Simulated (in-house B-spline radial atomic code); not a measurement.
The numbers below are computed, except where a source is named.
## C6 from the polarisability at imaginary frequency: No III (No2+)

PBE0 linear response of the closed shell [Rn] 5f14, from an all-electron radial atomic-structure program (B-spline basis); scalar-relativistic (spin-free one-electron X2C), finite nucleus, no spin-orbit coupling; shells from n = 4 respond.

The dispersion coefficient of two like species is C6 = (3/π) ∫ α(iu)² du from 0 to ∞.

| u (hartree) | α(iu) (bohr³) |
| --- | --- |
| 0 | 8.461 |
| 0.156 | 8.01 |
| 0.364 | 6.887 |
| 0.624 | 5.725 |
| 1.04 | 4.363 |
| 1.56 | 3.202 |
| 2.34 | 2.156 |
| 3.64 | 1.287 |
| 5.2 | 0.8008 |
| 7.79 | 0.4424 |
| 13 | 0.1959 |
| 26 | 0.06275 |

(1) Fit one oscillator, α(iu) = α(0)/(1 + u²/ω²), through u = 1.04 and estimate C6.

(2) How does that compare with the full integral?

Results:

(1) From α(0)/α(iu) − 1 = 8.461/4.363 − 1 = 0.9393, ω = u/√0.9393 = 1.0731 hartree (29.2 eV). London's formula gives C6 = (3/4) α(0)² ω = 0.75 × 8.461² × 1.0731 = 57.62 hartree·bohr⁶, and the oscillator holds f = α(0) ω² = 9.74 electrons, of a sum of oscillator strengths of 81.1.

(2) The program's quadrature over all excitations gives C6 = 59.99, so the single oscillator is off by -4.0 %. At the last point the fit gives α = 0.0144 against 0.0628: higher excitations, and deeper shells where there are any, keep the true curve higher at large u.

Timing: the calculation behind this took 16 s (wall time) on one thread of Arm Neoverse N1. The host was shared, so the time is rough.
